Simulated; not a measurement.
Reactions of BrH₅Si₂ (`[SiH3][SiH2]Br`).

Isolated molecules relaxed with PBE0-D4/def2-TZVP; ΔE leaves out vibrations. CCSD(T)/CBS adds triple-zeta CCSD(T) − MP2 to the extrapolated MP2 energy (def2 sets, frozen cores). This one scheme is used for every species, atoms too. DFT in def2-TZVPP. Open shells (•) are unrestricted, without spin–orbit coupling. Spin–orbit coupling would lower the free atoms: a little for Si; clearly for Br. For Br, Ge outer-core shells are correlated without core-valence functions, so the limit isn't a true one: a few kJ/mol of doubt a bond, and 10 to 20 or more in all where bonds break to atoms. Scalar relativity is left out up to krypton. One conformer a species, not always the lowest.

```
                                                                      reaction  MP2/CBS(def2) (kJ/mol)  ωB97X-V (kJ/mol)  r2SCAN-D4 (kJ/mol)  CCSD(T)/CBS(def2) (kJ/mol)
          `[SiH3][SiH2]Br` + `F[CH2][AlH2]` → `F[CH2][AlH][SiH3]` + `[SiH3]Br`                      -3                -5                  -6                          -6
         `[SiH3][SiH2]Br` + `CC(N)N[SiH3]` → `NC([SiH3])N[SiH3]` + `C[SiH2]Br`                     -11                -2                  -4                          -4
                   `[SiH3][SiH2]Br` + `F[SiH3]` → `F[SiH2][SiH3]` + `[SiH3]Br`                      12                 8                   8                          10
                                         `[SiH3][SiH2]Br` → Br• + 5 H• + 2 Si•                    2241              2267                2248                        2258
`[SiH3][SiH2]Br` + `N[SiH2][S][GeH3]` → `N[SiH]([SiH3])Br` + `[SiH3][S][GeH3]`                      -4                -4                  -5                          -3
                       `[SiH3][SiH2]Br` + `NCCS` → `NCC([SiH3])S` + `[SiH3]Br`                      -2                 9                  12                           6
                         `[SiH3][SiH2]Br` + silanol → `[SiH3]O[SiH2]Br` + SiH₄                    -125              -116                -113                        -119
```

Largest T1 diagnostic: 0.012, for `F[SiH2][SiH3]`.

Wall times of runs on species here (5 to 15 atoms): PBE0-D4/def2-TZVPP single point (17 runs), 0.45 to 11 s each on 2 to 4 threads, plus one NVIDIA H100 GPU for one of the runs; PBE0-D4/def2-TZVP vibrational analysis (15 runs), 7.5 s to 6.4 min each on 2 to 4 threads, plus one NVIDIA H100 GPU for one of the runs. They ran on various AMD EPYC, Arm Neoverse and Intel Xeon processors (where recorded). Some hosts and some GPUs were shared with other jobs. The program was a development build.
